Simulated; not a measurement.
Values are calculated unless marked as measured or tabulated.
Species: Rb I. Configuration: [Kr] 5s1.

Level of theory: scalar-relativistic Kohn-Sham, LDA (Slater exchange, VWN5 correlation), spin-polarised, spherical densities, finite nucleus; open shells are filled with parallel spins first (spin-orbit coupling, left out, can overturn this in heavy ions); Fermi nuclear charge, rms radius 4.2036 fm (a radial shooting solver on a logarithmic mesh with Libxc functionals).

Energy parts (Ry):
total: -5955.27723
kinetic: 6097.02333
electron-nucleus: -14359.56621
Hartree: 2501.43489
exchange-correlation: -194.16924

Orbitals (lengths in bohr, moments of r in powers of bohr; r(max) is where P^2 peaks):
| orbital | occ. | eigenvalue (Ry) | r(max) | <r> | <r^4> |
|---|---|---|---|---|---|
| 1s up | 1 | -1103.193 | 0.02632 | 0.04034 | 0.00001240 |
| 1s down | 1 | -1103.192 | 0.02632 | 0.04034 | 0.00001240 |
| 2s up | 1 | -147.3927 | 0.1498 | 0.1781 | 0.002412 |
| 2s down | 1 | -147.3923 | 0.1498 | 0.1781 | 0.002412 |
| 2p up | 3 | -130.7822 | 0.1196 | 0.1552 | 0.001737 |
| 2p down | 3 | -130.7818 | 0.1196 | 0.1552 | 0.001737 |
| 3s up | 1 | -21.82423 | 0.4515 | 0.5117 | 0.1427 |
| 3s down | 1 | -21.82354 | 0.4515 | 0.5116 | 0.1427 |
| 3p up | 3 | -16.49753 | 0.4466 | 0.5195 | 0.1669 |
| 3p down | 3 | -16.49680 | 0.4466 | 0.5195 | 0.1668 |
| 3d up | 5 | -7.65527 | 0.3921 | 0.5257 | 0.2393 |
| 3d down | 5 | -7.65446 | 0.3921 | 0.5257 | 0.2393 |
| 4s up | 1 | -2.34682 | 1.256 | 1.454 | 9.267 |
| 4s down | 1 | -2.34405 | 1.256 | 1.452 | 9.187 |
| 4p up | 3 | -1.17679 | 1.424 | 1.732 | 21.23 |
| 4p down | 3 | -1.17133 | 1.423 | 1.724 | 20.54 |
| 4d up | 0 | -0.00824 | 5.713 | 7.600 | 15920 |
| 5s up | 1 | -0.18729 | 4.225 | 5.044 | 1374 |
| 5s down | 0 | -0.14835 | 4.249 | 5.235 | 1704 |
| 5p up | 0 | -0.06607 | 5.905 | 7.062 | 5495 |
| 5p down | 0 | -0.04021 | 6.478 | 7.950 | 9639 |
| 6s up | 0 | -0.00514 | 12.73 | 16.87 | 260100 |
| 6s down | 0 | -0.00188 | 14.32 | 22.06 | 1117000 |

The highest occupied level is 5s up at -2.548 eV. The spin density at the nucleus is 3.654 e/bohr^3 (1s 0.021, 2s 0.004, 3s -0.007, 4s -0.065, 5s 3.701). Spin moment in Bohr magnetons: 1. Summed over all electrons, <r^2> = 60.95 bohr^2, which gives a Langevin (diamagnetic) susceptibility term of -48.3 x 10^-6 cm^3/mol.

Timing: the calculation behind this took 5.6 s on one thread (processor not recorded).
